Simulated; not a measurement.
Input (PBE0/def2-TZVP):

Input:
```yaml
crystal:
  periodic: [false, false, false]
  atoms:
    - {symbol: Sn, position_ang: [-0.00000000, 0.00000000, 0.00000000]}
    - {symbol: F, position_ang: [1.58922849, -0.94987449, -0.00796182]}
    - {symbol: F, position_ang: [0.02791970, 1.85123663, -0.01075104]}
    - {symbol: F, position_ang: [-1.61714819, -0.90136214, 0.01871286]}
basis:
  gaussian:
    orbitals: def2-TZVP
hamiltonian:
  xc: {name: PBE0}
total_charge: 1
```

Output:

```
Functional definition: PBE0
integrals: 0.05 GiB planned
929 factors; their error is unknown
mean field: 0.49 GiB planned
mean field evaluation 1: about -13952.3811 eV, gradient 1.1e2 eV
mean field evaluation 2: about -13888.6065 eV, gradient 2.3e2 eV
mean field evaluation 4: about -13969.7376 eV, gradient 4.2e0 eV
mean field evaluation 8: about -13969.7613 eV, gradient 1.2e-1 eV
mean field evaluation 16: about -13969.8657 eV, gradient 1.2e-4 eV
mean field -13969.86572977 eV, -513.3830964539 hartree, gradient 1.5e-5 eV, S^2 0.000000; 0 other end points of the search recorded, 0 dependent functions left out
reference -13969.86574912 eV, -513.3830971651 hartree; 24, 24 occupied and 119, 119 virtual orbitals, 929 factors
Total energy: -13969.86574912 eV, -513.3830971651 hartree
```
